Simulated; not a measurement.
Results of a calculation; reference values are marked as such.
Species: neutral californium. Configuration: [Rn] 5f10 7s1 7d1 (not the ground configuration).

Code: a radial shooting solver on a logarithmic mesh with Libxc functionals. Model: scalar-relativistic Kohn-Sham, BLYP, spin-unpolarised, spherical densities, finite nucleus; Fermi nuclear charge, rms radius 5.84 fm (estimated from 0.836 A^(1/3) + 0.57 fm).

Energy parts (eV):
part                       energy
total                  -895638.49
kinetic                1082655.76
electron-nucleus      -2293878.06
Hartree                 330034.24
exchange-correlation    -14450.43

Orbitals (lengths in bohr, moments of r in powers of bohr; r(90%) holds 90 % of the orbital's charge):
orbital,occ.,eigenvalue (eV),<r^2>,r(90%),<1/r>
1s,2,-135500.8,0.0002179,0.0231,138.0
2s,2,-25973.90,0.003227,0.0815,32.58
2p,6,-21074.36,0.002991,0.0809,26.21
3s,2,-6691.415,0.02069,0.198,11.94
3p,6,-5350.903,0.02278,0.210,10.17
3d,10,-4296.893,0.01908,0.198,9.356
4s,2,-1768.208,0.09419,0.413,5.229
4p,6,-1331.366,0.1119,0.453,4.520
4d,10,-930.1385,0.1212,0.479,4.080
4f,14,-519.1704,0.1159,0.485,3.741
5s,2,-405.3992,0.3881,0.830,2.409
5p,6,-266.1833,0.4992,0.947,2.055
5d,10,-130.3839,0.6788,1.12,1.722
5f,10,-8.0239,1.800,1.95,1.134
6s,2,-60.1010,1.899,1.86,1.017
6p,6,-28.1546,3.105,2.41,0.7794
7s,1,-6.9798,14.47,5.21,0.3468
7d,1,-0.5942,173.2,17.8,0.09548

The highest occupied level is 7d at -0.594 eV. The density falls to 0.001 e/bohr^3 at r = 4.43 bohr.

Timing: the calculation behind this took 0.59 s of wall time on one thread (processor not recorded).
